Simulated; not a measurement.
Species: La IV. Configuration: [Xe]. Calculated with a radial shooting solver on a logarithmic mesh with Libxc functionals: Dirac Kohn-Sham, PBEsol, spin-unpolarised, spherical densities, finite nucleus; Fermi nuclear charge, rms radius 4.855 fm.

Normalised radial functions P(r) = r R(r) (large component), r in bohr:

r           4p1/2    4p3/2    5p1/2
0.001764   0.0094   0.0033   0.0037
0.002021   0.0113   0.0043   0.0045
0.002334   0.0136   0.0057   0.0054
0.002674   0.0164   0.0074   0.0065
0.003088   0.0200   0.0096   0.0079
0.003538   0.0242   0.0124   0.0096
0.004054   0.0293   0.0160   0.0116
0.004681   0.0361   0.0208   0.0143
0.005363   0.0439   0.0266   0.0174
0.006194   0.0541   0.0344   0.0214
0.007097   0.0659   0.0437   0.0261
0.00813    0.0803   0.0554   0.0318
0.00939    0.0988   0.0708   0.0391
0.01076    0.1199   0.0887   0.0475
0.01242    0.1465   0.1120   0.0580
0.01423    0.1763   0.1386   0.0698
0.01631    0.2108   0.1702   0.0835
0.01883    0.2526   0.2093   0.1000
0.02158    0.2967   0.2516   0.1175
0.02492    0.3475   0.3016   0.1375
0.02855    0.3974   0.3524   0.1572
0.03271    0.4465   0.4043   0.1765
0.03777    0.4932   0.4568   0.1948
0.04328    0.5268   0.4989   0.2078
0.04998    0.5435   0.5282   0.2140
0.05726    0.5334   0.5333   0.2094
0.0656     0.4898   0.5079   0.1915
0.07576    0.3996   0.4389   0.1548
0.0868     0.2685   0.3279   0.1019
0.09945    0.0941   0.1711   0.0319
0.1148    -0.1278  -0.0380  -0.0566
0.1316    -0.3532  -0.2603  -0.1455
0.152     -0.5768  -0.4932  -0.2322
0.1741    -0.7366  -0.6750  -0.2913
0.1995    -0.8082  -0.7808  -0.3125
0.2304    -0.7531  -0.7714  -0.2798
0.2639    -0.5615  -0.6255  -0.1912
0.3048    -0.2213  -0.3273  -0.0433
0.3492     0.1905   0.0591   0.1268
0.4001     0.6277   0.4908   0.2944
0.462      1.0376   0.9184   0.4268
0.5293     1.3051   1.2209   0.4722
0.6113     1.4150   1.3783   0.4106
0.7004     1.3525   1.3595   0.2482
0.8024     1.1629   1.2033   0.0077
0.9267     0.8870   0.9460  -0.2863
1.062      0.6183   0.6791  -0.5504
1.226      0.3761   0.4270  -0.7661
1.405      0.2096   0.2462  -0.8786
1.609      0.1033   0.1260  -0.8917
1.859      0.0422   0.0537  -0.8088
2.129      0.0155   0.0207  -0.6668
2.459      0.0044   0.0063  -0.4880
2.818      0.0011   0.0017  -0.3269
3.228      0.0002   0.0004  -0.1967
3.728      0.0000   0.0001  -0.1010
4.271      0.0000   0.0000  -0.0468
4.933      0.0000   0.0000  -0.0175
5.651      0.0000   0.0000  -0.0058

4p1/2: eigenvalue -234.87 eV, 2 radial nodes at r = 0.106, 0.329 bohr, <r> = 0.675 bohr, 90 % of the charge inside 0.982 bohr. 4p3/2: eigenvalue -217.70 eV, 2 radial nodes at r = 0.112, 0.343 bohr, <r> = 0.702 bohr, 90 % of the charge inside 1.02 bohr. 5p1/2: eigenvalue -46.597 eV, 3 radial nodes at r = 0.105, 0.316, 0.806 bohr, <r> = 1.71 bohr, 90 % of the charge inside 2.46 bohr.

Timing: the run behind this took 0.11 s of wall time on one thread (processor not recorded).
